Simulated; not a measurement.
Computed with an electronic-structure code on PBE0-D4/def2-TZVP structures; ΔE is electronic, products minus reactants. CBS: MP2 limit from def2 TZ/QZ plus the TZ coupled-cluster correction, frozen cores. This one scheme is used for every species. Functionals use def2-TZVPP. B3LYP here is the variant with VWN-RPA as its local correlation; programs differ in this. For Ge outer-core shells are correlated without core-valence functions, which leaves a few kJ/mol of doubt a bond. Scalar relativity is left out up to krypton.

`[GeH3][N]1C=C1` + H₂ → GeH₄ + `C1=CN1`  (hydrogenolysis of a Ge–N bond)

```json
{"level": "B97M-V", "ΔE (kJ/mol)": "-43.1", "difference from CCSD(T)/CBS": "-9.4"}
{"level": "B3LYP-D4", "ΔE (kJ/mol)": "-35.1", "difference from CCSD(T)/CBS": "-1.4"}
{"level": "r2SCAN0-D4", "ΔE (kJ/mol)": "-40.6", "difference from CCSD(T)/CBS": "-6.9"}
{"level": "B2PLYP", "ΔE (kJ/mol)": "-38.3", "difference from CCSD(T)/CBS": "-4.6"}
{"level": "PBE", "ΔE (kJ/mol)": "-40.2", "difference from CCSD(T)/CBS": "-6.5"}
{"level": "revPBE", "ΔE (kJ/mol)": "-42.0", "difference from CCSD(T)/CBS": "-8.3"}
{"level": "r2SCAN", "ΔE (kJ/mol)": "-36.4", "difference from CCSD(T)/CBS": "-2.7"}
{"level": "PBE0", "ΔE (kJ/mol)": "-46.5", "difference from CCSD(T)/CBS": "-12.8"}
{"level": "r2SCANh", "ΔE (kJ/mol)": "-39.0", "difference from CCSD(T)/CBS": "-5.3"}
{"level": "CAM-B3LYP", "ΔE (kJ/mol)": "-47.5", "difference from CCSD(T)/CBS": "-13.8"}
{"level": "HF/def2-SVP", "ΔE (kJ/mol)": "-69.2", "difference from CCSD(T)/CBS": "-35.5"}
{"level": "CCSD/def2-SVP", "ΔE (kJ/mol)": "-53.9", "difference from CCSD(T)/CBS": "-20.2"}
{"level": "MP2/def2-TZVPP", "ΔE (kJ/mol)": "-25.9", "difference from CCSD(T)/CBS": "7.8"}
{"level": "HF/def2-QZVPP", "ΔE (kJ/mol)": "-59.5", "difference from CCSD(T)/CBS": "-25.8"}
{"level": "MP2/def2-QZVPP", "ΔE (kJ/mol)": "-24.6", "difference from CCSD(T)/CBS": "9.1"}
{"level": "HF/CBS(def2)", "ΔE (kJ/mol)": "-59.6", "difference from CCSD(T)/CBS": "-25.9"}
{"level": "CCSD(T)/CBS", "ΔE (kJ/mol)": "-33.7", "difference from CCSD(T)/CBS": "0"}
```

Largest T1 diagnostic among the species: 0.013.

Leaving LDA and LC-ωPBE aside and taking each functional with its dispersion term where it has one, the values, not all of them listed here, spread over 15.5 kJ/mol, from B97M-V to BLYP-D4. From r2SCAN to r2SCAN0 (25 % exact exchange), in def2-TZVPP and without D4, ΔE moves by −6.2 kJ/mol.

CCSD(T)/CBS has its own doubt, a few kJ/mol and more with outer-core shells, so smaller differences from it don't rank the levels.

Wall-clock times of runs on species here (2 to 9 atoms): CCSD(T)/def2-SVP single point (4 runs), 0.1 to 6 s each; PBE0-D4/def2-TZVPP single point (4 runs), 0.05 to 3.1 s each; r2SCAN0-D4/def2-TZVPP single point (4 runs), 0.15 to 5.5 s each; PBE0-D4/def2-TZVP relaxation (4 runs), 0.15 to 22 s each; MP2/def2-QZVPP single point (2 runs), 4.4 to 24 s each; PBE0-D4/def2-TZVP vibrational analysis (4 runs), 0.15 s to 2.4 min each. They ran on 2 threads of Arm Neoverse V2 (where recorded). Some hosts were shared with other jobs. The program was a development build.
